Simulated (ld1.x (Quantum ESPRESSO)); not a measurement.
## Pseudopotential generation for As (Z = 33): PAW, PBE, scalar-relativistic.

ld1.x (Quantum ESPRESSO) 7.5 input, shortened:

```
&input
   title='As', zed=33., rel=1, dft='PBE', iswitch=3,
   config='[Ar] 3d10 4s2 4p2.5'
 /
 &inputp
   pseudotype=3, lpaw=.true., tm=.true., lloc=-1, rcloc=1.05,
   nlcc=.true., new_core_ps=.true., rcore=0.70,
   which_augfun='PSQ', rmatch_augfun=0.60
 /
6
4S  1  0   2.00   0.00  1.35  1.65  0.0
4S  1  0   0.00  -1.00  1.35  1.65  0.0
4P  2  1   2.50   0.00  1.45  1.50  0.0
4P  2  1   0.00   2.20  1.45  1.50  0.0
3D  3  2  10.00   0.00  0.70  0.90  0.0
3D  3  2   0.00  -2.60  0.70  0.90  0.0
 &test
   configts(1)='3d10 4s2 4p2.5'
 /
```

All-electron outer shells of the reference configuration (PBE, scalar-relativistic, ld1.x):

| shell | level (eV) | outermost node (bohr) | outermost maximum (bohr) |
| --- | --- | --- | --- |
| 3p | -138.31 | 0.22 | 0.52 |
| 3d | -45.27 | – | 0.47 |
| 4s | -18.74 | 0.73 | 1.61 |
| 4p | -9.09 | 0.78 | 1.95 |

What the tests gave:

```
Cutoffs needed                            : 200 Ry and 300 Ry (the cutoffs (Ry, on a coarse ladder) from which the occupation-weighted sum of valence levels, in a spherical-Bessel basis at the reference potential, stays within 10 and 1 mRy of its value at 400 Ry)
Ghost test                                : ghost state, extra bound levels that the all-electron valence spectrum of the same l lacks: s at -53.6 eV; a true bound ghost makes a file unfit for plane-wave use (spherical-Bessel basis up to 400 Ry, 20 bohr box)
Configuration tests                       : test run stopped at test 5 of 7 (negative rho)
Lowest eigenvalue of the overlap operator : 0.32 (s channel)
Density cutoff estimated by the generator : 1083 Ry
```

Generation and tests took about 2.1 s on one core of a shared server CPU.
